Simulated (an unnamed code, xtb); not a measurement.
CHBFO: 6 structures ranked

6 gas-phase structures of CHBFO, found in a search over its isomers (lower ones may exist). Each was relaxed with GFN2-xTB:

A. `FB1[CH]O1`, a doublet
B. `O=[C]BF`, a doublet
C. `O=C[B]F`, a doublet
D. `O=B[CH]F`, a doublet
E. `F[B@@H-]1[C]=[O+]1`, a doublet
F. `O[C]=BF`, a doublet

**Question.** Which do you expect lowest at r2SCAN-D4/def2-SVP//GFN2-xTB, and how would the others follow?

**Answer.** Calculated order at r2SCAN-D4/def2-SVP//GFN2-xTB: B (0.0), D (12.9), A (13.8), E (31.5), C (38.6), F (55.2) kcal/mol. Less than 1 kcal/mol parts D and A, so the order within that pair means little.

Energies above the lowest of each column, in kcal/mol; the last columns are at r2SCAN-D4/def2-SVP geometries and were run for some of them only (a dash: not run or not comparable):

```
structure  GFN2-xTB  HF/STO-3G  r2SCAN-D4/def2-SVP//GFN2-xTB  r2SCAN-D4/def2-SVP  CCSD(T)/def2-SVP + ΔMP2/def2-TZVPP
        B       0.0        6.9                           0.0                 0.0                                 0.0
        D       2.8        0.0                          12.9                13.4                                14.8
        A      19.3       10.7                          13.8                14.2                                15.9
        E      34.2       29.7                          31.5                   –                                   –
        C      32.4       45.0                          38.6                   –                                   –
        F      37.0       69.0                          55.2                   –                                   –
```

CCSD(T)/def2-SVP + ΔMP2/def2-TZVPP puts B lowest of those it was run on; HF/STO-3G picks D. Some further structures that were screened fall inside this span and aren't listed. Flexible structures stand in one conformer each, not always the lowest. Frequencies (r2SCAN-D4/def2-SVP) were run for A, B, D alone. Open shells are spin-unrestricted, some with notable spin contamination. ΔMP2 is the change of the MP2 energy from the smaller to the larger basis.

Over these structures GFN2-xTB departs from r2SCAN-D4/def2-SVP//GFN2-xTB by 7.1 kcal/mol on average once a common shift is removed. The r2SCAN-D4/def2-SVP//GFN2-xTB energy: about 5.4 s on a shared host (unnamed code).

Hardware used for the timed runs behind this: one thread of AMD EPYC (Zen 3). The machines were shared, and the unnamed code was a development build.
